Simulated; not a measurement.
Geometry optimisation, DFT LDA, scalar-relativistic, plane waves, PAW.

Input:

```yaml
crystal:
  lattice:
    - [10.04, 0.0, 0.0]
    - [-5.02, 8.694895, 0.0]
    - [0.0, 0.0, 13.0]
  atoms:
    - { symbol: B, position: [0.0, 0.0, 0.0769231] }
    - { symbol: "N", position: [0.1666667, 0.0833333, 0.0769231] }
    - { symbol: B, position: [0.0, 0.25, 0.0769231] }
    - { symbol: "N", position: [0.1666667, 0.3333333, 0.0769231] }
    - { symbol: B, position: [0.0, 0.5, 0.0769231] }
    - { symbol: "N", position: [0.1666667, 0.5833333, 0.0769231] }
    - { symbol: B, position: [0.0, 0.75, 0.0769231] }
    - { symbol: "N", position: [0.1666667, 0.8333333, 0.0769231] }
    - { symbol: B, position: [0.25, 0.0, 0.0769231] }
    - { symbol: "N", position: [0.4166667, 0.0833333, 0.0769231] }
    - { symbol: B, position: [0.25, 0.25, 0.0769231] }
    - { symbol: "N", position: [0.4166667, 0.3333333, 0.0769231] }
    - { symbol: B, position: [0.25, 0.5, 0.0769231] }
    - { symbol: "N", position: [0.4166667, 0.5833333, 0.0769231] }
    - { symbol: B, position: [0.25, 0.75, 0.0769231] }
    - { symbol: "N", position: [0.4166667, 0.8333333, 0.0769231] }
    - { symbol: B, position: [0.5, 0.0, 0.0769231] }
    - { symbol: "N", position: [0.6666667, 0.0833333, 0.0769231] }
    - { symbol: B, position: [0.5, 0.25, 0.0769231] }
    - { symbol: "N", position: [0.6666667, 0.3333333, 0.0769231] }
    - { symbol: B, position: [0.5, 0.5, 0.0769231] }
    - { symbol: "N", position: [0.6666667, 0.5833333, 0.0769231] }
    - { symbol: B, position: [0.5, 0.75, 0.0769231] }
    - { symbol: "N", position: [0.6666667, 0.8333333, 0.0769231] }
    - { symbol: B, position: [0.75, 0.0, 0.0769231] }
    - { symbol: "N", position: [0.9166667, 0.0833333, 0.0769231] }
    - { symbol: B, position: [0.75, 0.25, 0.0769231] }
    - { symbol: "N", position: [0.9166667, 0.3333333, 0.0769231] }
    - { symbol: B, position: [0.75, 0.5, 0.0769231] }
    - { symbol: "N", position: [0.9166667, 0.5833333, 0.0769231] }
    - { symbol: B, position: [0.75, 0.75, 0.0769231] }
    - { symbol: "N", position: [0.9166667, 0.8333333, 0.0769231] }
    - { symbol: H, position: [0.6394465, 0.777177, 0.1476923], spin: 1.0 }
magnetization:
  spin_polarized: true
basis:
  ecutwfc: 420.0
kpoints:
  mp_grid: { grid: [2, 2, 1] }
hamiltonian:
  xc: lda
  pseudopotentials: { kind: paw, paw: { folder: soft_1 } }
scf:
  occupations: { method: gaussian, width: 0.05 }
  lower_state_search: "off"
relax:
  f_tol: 0.03
  max_steps: 60
  adjacent_minimum: "off"
output:
  write_density: true
  write_potential: true
  elf: true
  volumetric_format: npy
```

Command:

```bash
$ dft run input.yaml --threads 4 --pin off --max-ram 10240MiB --backend cpu --events-out ev --progress --plain --runs-dir out
```

Question: Where does it end, and by what steps?

Answer: The forces met the threshold. Limits of this set-up: coarse k mesh, slab without dipole correction, PAW files made for another functional, a typed lattice constant that wasn't relaxed here. After 9 steps the energy has fallen by 1.418 eV; H33 moved furthest, 0.76 Å.

| step | energy less start (eV) | largest force component (eV/Å) | accepted |
| --- | --- | --- | --- |
| 0 | 0.0000 | 4.541 | yes |
| 1 | -0.6373 | 2.604 | yes |
| 2 | -1.0300 | 0.962 | yes |
| 3 | -1.2274 | 0.507 | yes |
| 4 | -1.3574 | 0.608 | yes |
| 5 | -1.3782 | 0.672 | yes |
| 6 | -1.4168 | 0.091 | yes |
| 7 | -1.4176 | 0.064 | yes |
| 8 | -1.4182 | 0.040 | yes |
| 9 | -1.4184 | 0.004 | yes |

```xyz
33
Lattice="10.0400 0.0000 0.0000 -5.0200 8.6949 0.0000 0.0000 0.0000 13.0000" Properties=species:S:1:pos:R:3
B 0.004 -0.012 1.002
N 1.256 0.710 0.985
B -1.254 2.160 0.947
N 0.001 2.883 0.952
B -2.510 4.333 0.927
N -1.254 5.058 0.931
B -3.763 6.506 0.947
N -2.510 7.231 0.952
B 2.510 -0.013 0.974
N 3.764 0.710 0.985
B 1.257 2.158 0.974
N 2.510 2.882 0.985
B -0.001 4.331 0.947
N 1.257 5.059 0.977
B -1.257 6.506 0.947
N 0.003 7.232 0.977
B 5.016 -0.012 1.002
N 6.276 0.707 0.977
B 3.764 2.158 0.974
N 5.020 2.883 0.951
B 2.510 4.328 1.002
N 3.763 5.059 0.977
B 1.236 6.495 0.994
N 2.510 7.231 1.419
B 7.530 0.007 0.994
N 8.785 0.707 0.977
B 6.274 2.160 0.947
N 7.530 2.883 0.931
B 5.021 4.331 0.947
N 6.275 5.058 0.931
B 3.784 6.495 0.994
N 5.017 7.232 0.977
H 2.510 7.231 2.516
```

Whether the end is a true minimum wasn't checked by a vibrational analysis.

The run took 75 s on 4 threads of AMD EPYC 9R45 96-Core Processor (Zen 5), with other jobs on the host, peak memory 2.7 GiB.
